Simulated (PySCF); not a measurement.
## Does the structure fit the spectrum?

A compound C$_{5}$H$_{14}$OSi$_{3}$ gives the data below (simulated from a calculation) and was assigned the structure `[SiH3]/C=C/[Si@@H](O[SiH3])C1CC1`.

¹³C{¹H} NMR (computed): δ 106.8 (CH), 84.6 (C), 3.1 (CH3, 3C).

¹H NMR (600 MHz, computed): δ 5.64 (t, 2H), 4.28 (m, 2H), 1.96 (t, 1H), 0.15 (s, 9H).

Computed data (PySCF 2.14): geometry: GFN2-xTB, NMR shieldings at PBE0/pcSseg-1/GIAO. Fast rotation and ring inversion assumed for equivalent nuclei, no relativistic terms, no solvent model, one computed conformer.

References, each an isolated molecule treated in the same way: ¹H (σref 31.72) and ¹³C (σref 186.93) against TMS.

Question: Compare with the shifts computed for the proposed structure, pairing carbons in order of shift.

Answer: Atoms are numbered as in `[SiH3:1]/[CH:2]=[CH:3]/[Si@@H:4]([O:5][SiH3:6])[CH:7]1[CH2:8][CH2:9]1`. Each H is labelled by its parent atom.

```
atom  computed for proposal  given list  difference
  C3                  161.0       106.8       +54.2
  C2                  149.0        84.6       +64.4
  C8                    3.4         3.1        +0.3
  C9                    1.9         3.1        -1.2
  C7                   -0.8         3.1        -3.9
```

The rms difference is 37.7 ppm and the largest +64.4 ppm at C2 (alkene CH). The proposal also would give 5 carbon signals, not 3. The carbon types in order of shift don't match either: CH, CH, CH2, CH2, CH for the proposal against CH, C, CH3, CH3, CH3 in the data. The proposal doesn't fit.

Question: Which isomer fits?

Answer: `C[Si](O[SiH2][SiH2]C#C)(C)C`.

Carbon types of the structure: 1 × C, 1 × CH, 3 × CH3, leaving 4 H on heteroatoms. δC 106.8: terminal alkyne carbon. δC 84.6: alkyne carbon; the triple bond shields along its axis, which puts it between sp3 and sp2 carbons. δC 3.1: methyl carbon bonded to Si; an electropositive neighbour leaves it electron-rich and shielded. δH 1.96: hydrogen on a terminal alkyne carbon; it lies on the axis of the triple bond, in its shielding cone.

Other isomers checked: [SiH3][C@@H]1CC[C@@H]2[SiH2]O[SiH2][C@H]12 (rms 43.2 ppm).

The data come from this structure; uniqueness wasn't tested.

Shifts are as computed. Against solution values, carbons near 30 ppm lie about +3 ppm off and those near 130 ppm about +5 ppm. Of 1309 compounds with measured shifts, 239 miss one by over three times the rms of a fit or turn the order of signals round; such compounds aren't used in these exercises. No couplings were computed; multiplicities are counted from neighbouring protons, with m where these are inequivalent, close in shift, in a saturated or five-membered ring or joined by F or P, and br s for small geminal =CH2 splittings.

Cost: 3 timed runs behind this (PBE0/pcSseg-1 NMR shielding; inputs of 23 atoms) needed 2.3 to 3.1 min of wall time each, on one thread of Arm Neoverse N1 or Intel Xeon at 2.5 GHz. The hosts were shared with other jobs, which can slow a run.
